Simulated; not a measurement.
Tb, 65 electrons, occupied as [Xe] 4f9 6s2 (the NIST ground configuration).

All-electron calculation, scalar-relativistic Kohn-Sham, BLYP, spin-unpolarised, spherical densities, point nucleus. Program: a radial shooting solver on a logarithmic mesh with Libxc functionals.

Energy parts (eV):
| part | energy |
|---|---|
| total | -318639.12 |
| kinetic | 342996.29 |
| electron-nucleus | -778721.07 |
| Hartree | 124070.44 |
| exchange-correlation | -6984.78 |

Orbitals (lengths in bohr, moments of r in powers of bohr; <r^-3> diverges for s and p1/2):
| orbital | occ. | eigenvalue (eV) | <r^-3> |
|---|---|---|---|
| 1s | 2 | -51868.21 | - |
| 2s | 2 | -8597.950 | - |
| 2p | 6 | -7639.884 | 12110 |
| 3s | 2 | -1906.585 | - |
| 3p | 6 | -1611.206 | 2557 |
| 3d | 10 | -1226.436 | 343.7 |
| 4s | 2 | -377.2497 | - |
| 4p | 6 | -280.0156 | 571.3 |
| 4d | 10 | -146.6335 | 64.09 |
| 4f | 9 | -2.8036 | 8.213 |
| 5s | 2 | -47.2524 | - |
| 5p | 6 | -24.5903 | 72.21 |
| 5d | 0 | -1.1726 | 1.940 |
| 6s | 2 | -3.5822 | - |
| 6p | 0 | -1.0345 | 3.313 |

The highest occupied level is 4f at -2.804 eV. Summed over all electrons, <r^2> = 79.37 bohr^2, which gives a Langevin (diamagnetic) susceptibility term of -62.9 x 10^-6 cm^3/mol.

The run behind this took 0.2 s of wall time on one thread (processor not recorded).
